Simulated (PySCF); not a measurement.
These are B3LYP-D3(BJ)/def2-TZVP // PBE0-D4/def2-SVP (PySCF) values and carry that method's errors. All species are isolated molecules in the gas phase. One relaxed conformer stands for a flexible species; it need not be the lowest. B3LYP has the VWN-RPA correlation part, as in Gaussian. 

Reference species (SMILES): `B` (neutral, multiplicity 1).

```json
{
  "HOMO": "-9.70 eV",
  "HOMO–LUMO gap": "7.46 eV"
}
```

Changed species: `BN(C)C` (H–B–N–C torsion 0°) (2 of 3 N(CH3)2 replaced by H; the reference has 3 of 3 N(CH3)2 replaced by H).

Q: Give the shifts of the HOMO and HOMO–LUMO gap.

A: the HOMO rises by 2.48 eV, to -7.22 eV; the HOMO–LUMO gap decreases by 0.35 eV, to 7.11 eV.
